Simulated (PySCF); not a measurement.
This PySCF input asks for the NMR shieldings of SMILES CN(CC(F)F)[SiH2][SiH3], C3H11F2NSi2; the geometry comes from GFN2-xTB.

```python
import basis_set_exchange as bse
import numpy as np
from pyscf import gto, dft
from pyscf.prop import nmr

atoms = """
C    -0.679298    2.034835    0.193249
N    -0.043084    0.776263   -0.123160
C    -0.888916   -0.117621   -0.855012
C    -1.988382   -0.765827   -0.003908
F    -2.428048   -1.909704   -0.585431
F    -3.077797    0.032838    0.108654
Si    1.281388    0.208348    0.837406
Si    2.452627   -1.457660   -0.244538
H     0.055198    2.703633    0.632437
H    -1.506549    1.917630    0.899393
H    -1.069738    2.492403   -0.718847
H    -0.293349   -0.933966   -1.268733
H    -1.376521    0.416276   -1.680461
H    -1.643947   -1.012394    1.012042
H     0.844287   -0.202498    2.193156
H     2.063934    1.433176    1.050407
H     1.850049   -1.993813   -1.471380
H     2.646804   -2.610096    0.638753
H     3.791539   -1.002572   -0.621489
"""
names = dict.fromkeys(["C", "N", "F", "Si", "H"], "pcSseg-1")
basis = {el: gto.basis.parse(bse.get_basis(n, elements=[el], fmt="nwchem")) for el, n in names.items()}
mol = gto.M(atom=atoms, basis=basis, charge=0, verbose=0)
mf = dft.RKS(mol, xc="PBE0")
mf.grids.level = 2
mf.grids.alignment = dft.numint.BLKSIZE   # the property module wants whole blocks of grid points
mf.conv_tol = 1e-9
mf.kernel()

calc = nmr.RKS(mf)   # GIAO
C = mf.mo_coeff
Co = C[:, mf.mo_occ > 0]
resp = mf.gen_response(singlet=True, hermi=2)
def vind(x):   # induced exchange potential for any number of trial vectors
    d = np.einsum("pi,xij,qj->xpq", C, 2 * x.reshape(-1, C.shape[1], Co.shape[1]), Co, optimize=True)
    return np.einsum("xpq,pi,qj->xij", resp(d - d.transpose(0, 2, 1)), C, Co, optimize=True).ravel()
mo1, _ = nmr.rhf.solve_mo1(calc, with_cphf=vind)
sigma = calc.kernel(mo1)
for i, s in enumerate(sigma):   # ppm
    print("%2d %-2s %9.2f" % (i, mol.atom_pure_symbol(i), np.trace(s) / 3))
```

Q: What does it print?

A: 
```
 0 C     143.29
 1 N     257.41
 2 C     126.12
 3 C      62.18
 4 F     306.57
 5 F     297.81
 6 Si    391.50
 7 Si    476.12
 8 H      28.95
 9 H      28.70
10 H      29.12
11 H      28.27
12 H      28.66
13 H      25.73
14 H      26.49
15 H      26.81
16 H      28.06
17 H      28.39
18 H      28.34
```

These numbers come from an equivalent density-fitted implementation of the same equations, which agrees with the script to about 0.01 ppm for H and up to a few tenths of a ppm for heavy atoms, so last digits may differ.

Q: Turn these shieldings into chemical shifts. References, each an isolated molecule treated in the same way: ¹³C (σ = 186.93 ppm), ²⁹Si (σ = 349.16 ppm), ¹H (σ = 31.72 ppm) vs TMS; NH3 for ¹⁵N (σ = 267.73 ppm); ¹⁹F (σ = 170.95 ppm) vs CFCl3.

A: Averaging equivalent atoms: C 3: 124.7; C 2: 60.8; C 0: 43.6; N 1: 10.3; F 4/5: -131.2; Si 6: -42.3; Si 7: -127.0; H 13: 5.99; H 14/15: 5.07; H 16/17/18: 3.45; H 11/12: 3.25; H 8/9/10: 2.79 ppm. Unscaled 19F shifts against computed CFCl3 carry errors that often reach 10 to 50 ppm. Experimental scales use liquid or dissolved standards, which lie at an offset from isolated NH3 (liquid NH3: subtract about 20 ppm).

Size and cost of the density-fitted run: 205 basis functions, 58 s wall time on 1 thread of an Arm Neoverse N1, shared host; peak memory 0.93 GiB.
